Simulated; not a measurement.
Species: B IV. Configuration: 2s2 (not the ground configuration).

Calculated with a radial shooting solver on a logarithmic mesh with Libxc functionals: non-relativistic Kohn-Sham, revPBE, spin-polarised, spherical densities, point nucleus.

Energy parts (hartree):
total: -5.64044
kinetic: 5.60562
electron-nucleus: -11.84628
Hartree: 1.44575
exchange-correlation: -0.84553

Orbitals (lengths in bohr, moments of r in powers of bohr; r(max) is where P^2 peaks):
| orbital | occ. | eigenvalue (hartree) | <r^2> | r(max) |
|---|---|---|---|---|
| 1s | 0 | -11.48276 | 0.1156 | 0.1948 |
| 2s | 2 | -2.20905 | 1.827 | 1.071 |
| 2p | 0 | -2.08443 | 1.413 | 0.8620 |

The highest occupied level is 2s at -60.111 eV. The configuration is held as typed, so some empty levels lie below it. Summed over all electrons, <r^2> = 3.654 bohr^2, which gives a Langevin (diamagnetic) susceptibility term of -2.89 x 10^-6 cm^3/mol. Virial ratio -V/T = 2.00621. The density falls to 0.001 e/bohr^3 at r = 2.60 bohr.

The calculation behind this took 0.04 s on one thread (processor not recorded).
